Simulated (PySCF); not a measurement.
Inner-shell spinors of the heavy atoms in SMILES Nc1ccccc1Br, C$_{6}$H$_{6}$BrN

Molfile (atoms numbered from 1):
```
C6H6BrN
     RDKit          3D

 14 14  0  0  0  0  0  0  0  0999 V2000
    2.1627   -0.4060   -0.6103 N   0  0  0  0  0  0  0  0  0  0  0  0
    0.8609   -0.1977   -0.2433 C   0  0  0  0  0  0  0  0  0  0  0  0
    0.0798   -1.2370    0.2988 C   0  0  0  0  0  0  0  0  0  0  0  0
   -1.2266   -1.0218    0.7154 C   0  0  0  0  0  0  0  0  0  0  0  0
   -1.8097    0.2406    0.6051 C   0  0  0  0  0  0  0  0  0  0  0  0
   -1.0622    1.2853    0.0685 C   0  0  0  0  0  0  0  0  0  0  0  0
    0.2471    1.0671   -0.3471 C   0  0  0  0  0  0  0  0  0  0  0  0
    1.2348    2.5090   -1.0809 Br  0  0  0  0  0  0  0  0  0  0  0  0
    2.5937    0.2930   -1.2016 H   0  0  0  0  0  0  0  0  0  0  0  0
    2.4542   -1.3589   -0.7715 H   0  0  0  0  0  0  0  0  0  0  0  0
    0.5282   -2.2297    0.3937 H   0  0  0  0  0  0  0  0  0  0  0  0
   -1.7977   -1.8552    1.1314 H   0  0  0  0  0  0  0  0  0  0  0  0
   -2.8369    0.4143    0.9305 H   0  0  0  0  0  0  0  0  0  0  0  0
   -1.4917    2.2834   -0.0351 H   0  0  0  0  0  0  0  0  0  0  0  0
  1  2  1  0
  2  3  2  0
  3  4  1  0
  4  5  2  0
  5  6  1  0
  6  7  2  0
  7  8  1  0
  7  2  1  0
  1  9  1  0
  1 10  1  0
  3 11  1  0
  4 12  1  0
  5 13  1  0
  6 14  1  0
M  END
```

Calculated values (PySCF integrals, density fitting): core levels, PBE0/pcJ-1 (dyall-v2z on Br), isolated molecule, Gaussian nuclear model, PBE0-D3(BJ)/def2-SVP geometry.

Spinor energies are not binding energies: they lack relaxation and carry the functional's self-interaction error, while the splittings of deep shells compare well with spectra.

**Question.** List the spinor energies −ε of Br8 between 25 eV and 9 keV with their spin–orbit splittings (2c X2C, spin–orbit coupling included (SNSO)).

**Answer.** 
```
shell  −ε (eV)  splitting (eV)
   2s   1754.1                
2p1/2   1577.7           47.35
2p3/2   1530.4                
   3s   247.10                
3p1/2   185.40            6.94
3p3/2   178.45                
3d3/2    71.47            1.09
3d5/2    70.38
```

**Question.** What binding energies does ΔSCF with one localised hole give?

**Answer.** 
```
atom   line  binding energy (eV)  −ε less binding energy (eV)  partner line (eV)
 Br8  3d5/2                75.83                        -5.45        3d3/2 76.92
```

−ε falls short of the binding energy where the functional's self-interaction lifts the orbital by more than relaxation lowers the ion. The partner line adds the orbital splitting. Absolute values are off by a few eV, shifts between compounds are better.

The PySCF run behind this (14 atoms in its input) needed 3.5 min of wall time on one thread of Arm Neoverse V2, with a peak memory of 1.8 GiB. The host was shared with other jobs.
